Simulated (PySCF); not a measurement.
Input for PySCF:
```python
from pyscf import gto, scf, dft

mol = gto.M(
    atom='''
C     1.59120474   -0.30906457   -0.07423518
C     0.14127741   -0.74696820   -0.19413812
S    -1.00497093    0.59920090    0.15218980
H     1.79862002    0.04821331    0.93193225
H     2.24903285   -1.14856825   -0.29044018
H     1.80540898    0.49349823   -0.77641106
H    -0.08762157   -1.54584703    0.51354516
H    -0.08079833   -1.09831398   -1.20342314
''',
    basis='6-311g**',
    spin=1,
    verbose=4,
)

mf = dft.UKS(mol)
mf.xc = 'pbe0'
mf.grids.atom_grid = (99, 590)
mf.grids.prune = None
mf.kernel()
```

Question: Estimate the <S^2> that PBE0/6-311G** run with PySCF returns for this input.

Answer: 0.753

Question: Estimate the number of basis functions that PBE0/6-311G** returns for this input.

Answer: 92

Question: Give the total energy at the level PBE0/6-311G**.

Answer: -477.1614 Eh

Question: Estimate the nuclear repulsion energy that PBE0/6-311G** returns for this input.

Answer: 98.6246 Eh

Question: Predict the Mulliken (on the basis functions themselves) charges in atom order from PBE0/6-311G**.

Answer: C1 -0.32, C2 -0.47, S3 0.01, H4 0.14, H5 0.12, H6 0.14, H7 0.19, H8 0.19

These values belong to the state on which the SCF converged, which isn't shown to be the lowest.
